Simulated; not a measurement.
Trial structure: [Al(OH)3]+, ligands placed rigidly round Al1: trigonal planar.

```xyz
7

Al    -0.0013    -0.0054     0.0671
O      1.6602    -0.0054     0.0671
H      2.3155    -0.5873    -0.2916
O     -0.8306     1.4309     0.0671
H     -0.6187     2.3436     0.2122
O     -0.8301    -1.4409     0.0671
H     -1.6949    -1.7356    -0.1890
```
Charge +1, spin multiplicity 2.

The numbers are results of PBE0/def2-TZVP, unrestricted as run, not measurements.

After 25 energy evaluations the energy has fallen by 11.7 kcal/mol and the intended bonds are there, in a shape that is planar with angles of 85°, 133° and 142°. The end point (C1): minimum.

Final geometry:
Bonds (Å): Al1–O2 1.724, Al1–O4 1.729, Al1–O6 1.615, O2–H3 0.968, O4–H5 0.969, O6–H7 0.954; angles (°): O2–Al1–O4 85.0, O2–Al1–O6 142.1, O4–Al1–O6 132.9, Al1–O2–H3 132.1, Al1–O4–H5 131.0, Al1–O6–H7 146.7.

At the end point <S²> = 0.76. Bonds are judged by distance (1.2 times the sum of covalent radii, 1.32 for bridging hydrogen, 1.5 where pieces are held stiffly; atoms across a flat four-ring of two O, N, S or halogen bridges, and doubly bridged s-block atoms, are not joined).
